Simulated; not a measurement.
All-electron atom: F3+ in [He] 2s2 2p2. All-electron calculation, non-relativistic Kohn-Sham, PBE, spin-polarised, spherical densities, point nucleus; open shells are filled with parallel spins first. Program: a radial shooting solver on a logarithmic mesh with Libxc functionals.

Unscreened Slater integrals over Kohn-Sham orbitals (eV). They are taken over the spin-up orbitals.

| integral | value |
|---|---|
| F0(2p,2p) | 30.389 |
| F2(2p,2p) | 14.188 |
| F0(2p,2s) | 29.116 |
| G1(2p,2s) | 17.537 |
| F0(2p,1s) | 42.299 |
| G1(2p,1s) | 5.6660 |
| F0(2s,2s) | 28.280 |
| F0(2s,1s) | 39.783 |
| G0(2s,1s) | 3.3080 |
| F0(1s,1s) | 145.23 |

Derived for the open shells (J is the average intra-shell exchange parameter used in DFT+U). 2p: J = F2/5 = 2.838 eV; in LS coupling 1D lies 6 F2/25 = 3.405 eV above 3P.

The calculation behind this needed 0.07 s (wall time) on one thread (processor not recorded).
